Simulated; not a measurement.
Species: sum formula Si$_{2}$N$_{2}$H$_{8}$, net charge 0, singlet state. SMILES: N[SiH2]N[SiH3]

Atoms: N1, Si2, N3, Si4, H5, H6, H7, H8, H9, H10, H11, H12. Bonds: N1-Si2, N1-H5, N1-H6, Si2-N3, Si2-H7, Si2-H8, N3-Si4, N3-H9, Si4-H10, Si4-H11, Si4-H12.

Optimised bond lengths (Å) and angles (degrees) at several levels: SVWN5/def2-TZVP with the program; r2SCAN/def2-TZVP with the program; wB97X-V/def2-TZVP with the program.

```csv
coordinate,SVWN5/def2-TZVP,r2SCAN/def2-TZVP,wB97X-V/def2-TZVP
N1-Si2,1.704,1.714,___
N1-H5,1.017,1.009,___
Si2-N3,1.718,1.723,___
Si2-H7,1.499,1.488,___
N3-Si4,1.721,1.728,___
N3-H9,1.023,1.013,1.013
Si4-H10,1.494,1.483,1.483
Si4-H12,1.500,1.490,___
Si2-N1-H5,123.1,121.6,___
Si2-N1-H6,120.8,120.0,___
```

Question: Complete the blanks.

Answer: 
- N1-Si2, wB97X-V/def2-TZVP: 1.715
- N1-H5, wB97X-V/def2-TZVP: 1.008
- Si2-N3, wB97X-V/def2-TZVP: 1.725
- Si2-H7, wB97X-V/def2-TZVP: 1.487
- N3-Si4, wB97X-V/def2-TZVP: 1.729
- Si4-H12, wB97X-V/def2-TZVP: 1.488
- Si2-N1-H5, wB97X-V/def2-TZVP: 122.4
- Si2-N1-H6, wB97X-V/def2-TZVP: 120.7
